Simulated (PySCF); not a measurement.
PySCF job for Al(Me)(OH)2(SH2) (CH7AlO2S), SMILES S.[CH3][Al]([OH])[OH] (of its parts, which are bonded in the computed structure), neutral, multiplicity 1, PBE/pcSseg-1. Coordinates come from a r2SCAN-D4/def2-SVP optimisation. The structure was generated by enumeration; whether it is a known compound was not checked. Other conformers were not sampled.

```python
import numpy as np
from pyscf import gto, scf, dft
from pyscf.prop.nmr import rks as nmr

mol = gto.M(
    atom='''
    Al    0.54373866    0.43354556    0.08118636
    C     1.73262339    0.01179994   -1.40286029
    H     1.97044428   -1.06565579   -1.42245025
    H     2.69527391    0.54683649   -1.32249654
    H     1.30175463    0.26923796   -2.38554815
    O     0.73995027   -0.38832829    1.60313617
    H     0.77914063    0.10649985    2.42723602
    O    -0.29989657    1.93040719    0.24764483
    H    -0.27835097    2.63757627   -0.40197541
    S    -1.50707033   -1.18032060   -0.33636480
    H    -1.02981578   -1.45590891    0.91038766
    H    -2.31009412   -0.19697934    0.13217431
    ''',
    basis='pcSseg-1',
    charge=0,
    spin=0,
    max_memory=1600,
    verbose=3,
)
mf = dft.RKS(mol, xc='pbe')
mf.grids.level = 3
mf.conv_tol = 1e-10
mf.max_cycle = 100
mf.kernel()
n = nmr.NMR(mf)
n.verbose = 2
n.max_cycle_cphf = 60
sigma = n.kernel()
print('atom   isotropic/ppm   span/ppm')
for i, s in enumerate(sigma):
    w = np.linalg.eigvalsh((s + s.T) / 2)
    print(f'{mol.atom_symbol(i):2s}{i + 1:3d} {w.mean():14.3f} {w[2] - w[0]:11.3f}')
```

Output:

```
converged SCF energy = -832.945384174212
atom   isotropic/ppm   span/ppm
Al  1        421.999     128.724
C   2        193.017       6.375
H   3         31.676      10.671
H   4         31.838      12.123
H   5         31.908      10.702
O   6        276.104      95.573
H   7         29.916      20.140
O   8        279.359      83.130
H   9         29.836      19.329
S  10        628.761     231.386
H  11         26.474      18.124
H  12         29.026      13.660
```

The calculation finished and met its thresholds.

Cost: around 50 core-seconds (rough).
